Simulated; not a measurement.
Results of a calculation; reference values are marked as such.
Species: the californium ion Cf+. Configuration: [Rn] 5f10 7s1. Code: a radial shooting solver on a logarithmic mesh with Libxc functionals. Model: scalar-relativistic Kohn-Sham, exchange-only B88, spin-polarised, spherical densities, finite nucleus; open shells are filled with parallel spins first (spin-orbit coupling, left out, can overturn this in heavy ions); Fermi nuclear charge, rms radius 5.84 fm (estimated from 0.836 A^(1/3) + 0.57 fm).

Normalised radial functions P(r) = r R(r), r in bohr:

r,7s up,5f down
0.001141,0.0282,0.0000
0.001843,0.0360,0.0000
0.002955,0.0429,0.0000
0.004775,0.0452,0.0000
0.007717,0.0361,0.0001
0.01247,0.0078,0.0004
0.02016,-0.0378,0.0023
0.03257,-0.0669,0.0111
0.05264,-0.0173,0.0471
0.08439,0.0834,0.1556
0.1364,0.0289,0.3719
0.2204,-0.1286,0.5047
0.3562,0.0704,0.1170
0.5756,0.1223,-0.6726
0.9303,-0.2617,-0.9719
1.503,-0.0420,-0.6534
2.41,0.5066,-0.2865
3.895,0.5463,-0.0838
6.295,0.1871,-0.0142
10.17,0.0158,-0.0009

7s up: eigenvalue -9.350 eV, 6 radial nodes at r = 0.0137, 0.0570, 0.147, 0.320, 0.671, 1.56 bohr, <r> = 3.60 bohr, 90 % of the charge inside 5.22 bohr. 5f down: eigenvalue -8.073 eV, 1 radial node at r = 0.384 bohr, <r> = 1.21 bohr, 90 % of the charge inside 1.99 bohr.

Cost: the run behind this took 0.34 s of wall time on one thread (processor not recorded).
